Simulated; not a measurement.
Pa3+, 88 electrons, occupied as [Rn] 5f1 7p1 (not the ground configuration). All-electron calculation, Dirac Kohn-Sham, PBE, spin-unpolarised, spherical densities, point nucleus; open shells fill j = l - 1/2 first. Program: a radial shooting solver on a logarithmic mesh with Libxc functionals.

Spin-orbit splittings of the eigenvalues, e(l+1/2) - e(l-1/2), with zeta = 2 splitting/(2l+1) and mean radii in bohr:

| shell | occ. | splitting (eV) | zeta (eV) | <r> j=l-1/2 | <r> j=l+1/2 |
|---|---|---|---|---|---|
| 2p | 6 | 3628 | 2418 | 0.04660 | 0.05670 |
| 3p | 6 | 833.4 | 555.6 | 0.1406 | 0.1588 |
| 3d | 10 | 170.0 | 67.98 | 0.1370 | 0.1424 |
| 4p | 6 | 216.0 | 144.0 | 0.3242 | 0.3605 |
| 4d | 10 | 39.83 | 15.93 | 0.3579 | 0.3688 |
| 4f | 14 | 10.27 | 2.934 | 0.3596 | 0.3651 |
| 5p | 6 | 50.36 | 33.57 | 0.7111 | 0.7898 |
| 5d | 10 | 7.466 | 2.986 | 0.8882 | 0.9160 |
| 5f | 1 | 0.8374 | 0.2393 | 1.392 | 1.420 |
| 6p | 6 | 9.029 | 6.019 | 1.640 | 1.837 |
| 7p | 1 | 1.809 | 1.206 | 3.700 | 4.041 |

Time and hardware: the calculation behind this took 0.29 s on one thread (processor not recorded).
